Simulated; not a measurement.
The numbers below are computed, except where a source is named.
Kinetic energies: the exact non-interacting value of the Kohn-Sham orbitals and orbital-free approximations, as 100 (|E| - |E exact|)/|E exact|, negative where the magnitude is too small. Species: Mg [Ne] 3s2; Cr [Ar] 3d5 4s1; Gd3+ [Xe] 4f7; Hg [Hg]; Ar3+ [Ne] 3s2 3p3. Level of theory: non-relativistic Kohn-Sham, PBE, spin-polarised, spherical densities, point nucleus (a radial shooting solver on a logarithmic mesh with Libxc functionals). Every spin shell is full or empty, so the densities are truly spherical. Functionals are evaluated on that one density, not self-consistently.

functional,Mg,Cr,Gd3+,Hg,Ar3+
exact (hartree),199.594,1043.36,10819.0,18408.3,523.750
Thomas-Fermi,-7.92,-6.70,-4.99,-4.62,-7.10
von Weizsacker,-33.74,-46.58,-61.70,-64.60,-40.96
TF + vW/9,-0.56,-0.77,-0.73,-0.69,-0.54
TF + vW/5,+5.33,+3.98,+2.67,+2.46,+4.71
revAPBEK,+0.64,+0.37,+0.19,+0.18,+0.62
Thakkar,-0.03,-0.38,-0.73,-0.78,-0.09
Pearson,-1.99,-1.36,-0.92,-0.84,-1.47
LKT,+34.10,+25.85,+17.38,+15.91,+29.56
PG1,+27.85,+20.64,+13.58,+12.40,+23.89
Ernzerhof,+0.20,-0.30,-0.49,-0.48,+0.06

Run times: 5 timed runs behind this took 0.13 to 0.28 s of wall time each (median 0.17 s), on one thread (processor not recorded).
